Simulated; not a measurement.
H₆O₇SiTi (`O[Si](O)(O)[O][Ti]([OH])([OH])[OH]`). The species carries charge 0 and has multiplicity 1.

Z-matrix (Å, degrees):
```
Si
O 1 1.635
O 1 1.624 2 113.3
Ti 1 3.188 2 112.8 3 -97.9
O 1 1.630 2 111.0 3 118.9
O 1 1.636 2 105.2 3 -120.5
H 2 0.958 1 116.3 3 -41.9
H 3 0.967 1 114.7 2 -98.1
O 4 1.790 1 116.3 2 -151.8
O 4 1.825 1 82.7 2 98.5
O 4 1.792 1 123.2 2 -10.9
H 5 0.958 1 116.1 2 37.1
H 9 0.957 4 134.2 1 4.5
H 10 0.959 4 127.3 1 -135.0
H 11 0.958 4 132.3 1 -140.9
```

Question: What are the harmonic wavenumbers in cm⁻¹ at PBE0-D4/def2-TZVP (finite differences of forces, unscaled)? (An estimate is asked.)

Answer: Computed: 27, 32, 111, 121, 141, 160, 170, 177, 198, 216, 233, 249, 266, 298, 322, 348, 386, 396, 427, 435, 498, 577, 610, 716, 769, 798, 808, 838, 881, 959, 965, 992, 1037, 3764, 3919, 3930, 3931, 3935, 3939.

Question: Is this a minimum?

Answer: Yes, all 39 modes are real.

Question: Give the ideal-gas thermochemistry at 298.15 K and 1 bar (rigid rotor, harmonic oscillator; point group C1, symmetry number 1).

Answer: Zero-point energy 230.8 kJ/mol; H(298) − E = 271.6 kJ/mol; entropy 504.5 J/(mol·K), of which translation 174.6, rotation 127.4, vibration 202.6; G(298) − E = 121.2 kJ/mol. Modes under 100 cm⁻¹ are hindered rotations or soft bends, so the harmonic entropy is rough.

Question: And at 400, 500, 600, 800 and 1000 K?

Answer: 
| T (K) | H − E (kJ/mol) | S (J/mol/K) | G − E (kJ/mol) |
| --- | --- | --- | --- |
| 400 | 295.2 | 572.4 | 66.2 |
| 500 | 320.6 | 629.0 | 6.1 |
| 600 | 347.5 | 678.0 | -59.3 |
| 800 | 404.0 | 759.1 | -203.3 |
| 1000 | 462.9 | 824.9 | -362.0 |

Question: Rotational constants (cm⁻¹)?

Answer: 0.06251, 0.02113, 0.02086.

Wall times of runs on this molecule (15 atoms): PBE0-D4/def2-TZVP relaxation, 39 s; PBE0-D4/def2-TZVP vibrational analysis, 3 min. They ran on one NVIDIA H100 GPU, with 4 threads of AMD EPYC 7R13. The hosts and some GPUs were shared, so the times are rough. The program was a development build.
